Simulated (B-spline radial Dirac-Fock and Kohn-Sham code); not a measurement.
Level of theory: relaxed Dirac-Fock hole states (ΔSCF) with Breit and QED corrections and a finite nucleus; a radial atomic solver. Free neutral atoms.

Q: Order these X-ray lines by photon energy, lowest first.
A. Pt Lγ3
B. Np Lα2
C. Tb Lγ2
D. Tl Lβ15
E. Bk Lη
F. Dy Lγ4

A: C (8387.5 eV), F (9026.8 eV), D (12246.4 eV), A (13362.9 eV), B (13757.4 eV), E (17816.7 eV).

Values without a named source are computed, but for edge energies of neutral atoms, which are taken from tables.
